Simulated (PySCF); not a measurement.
Compound: C6H8NP.
SMILES: `Cc1cnpc(C)c1`

Jobs on this species (16 atoms, 66 electrons) with PySCF (density fitting). Hardware of each: one thread of an Arm Neoverse V1 (shared host). The host was shared with other jobs, so the times are rough. Peak memory is the resident size of the whole Python process, interpreter and libraries included.

| level and settings | work | basis functions | SCF cycles | wall time | peak memory |
| --- | --- | --- | --- | --- | --- |
| PBE0/def2-SVP | shieldings, ring-centre shieldings, charges and field gradients | 156 | ? | ? | ? |
| PBE0/cc-pVDZ | shieldings, ring-centre shieldings, charges and field gradients | 156 | ? | ? | ? |
| PBE0/pcSseg-0 | shieldings, ring-centre shieldings, charges and field gradients | 92 | 14 | 9.7 s | 0.61 GiB |
| PBE0-D3(BJ)/def2-SVP, grid level 1 | geometry optimisation from a GFN2-xTB start shaken at random | 156 | 44 | 66 s | 0.63 GiB |
| PBE0/def2-TZVP | shieldings, ring-centre shieldings, charges and field gradients | 302 | 14 | 55 s | 1.4 GiB |
| PBE0/aug-cc-pVDZ | shieldings, ring-centre shieldings, charges and field gradients | 260 | 14 | 47 s | 1.2 GiB |

Q: Fill in the missing figures.

A: 
- PBE0/def2-SVP; shieldings, ring-centre shieldings, charges and field gradients: 18 s, 0.95 GiB, 14 SCF cycles
- PBE0/cc-pVDZ; shieldings, ring-centre shieldings, charges and field gradients: 20 s, 0.94 GiB, 14 SCF cycles

Q: What do all jobs in the table cost together?

A: About 3.6 min; the longest takes about 31 % of that, and about 6.8 times as long as the shortest.
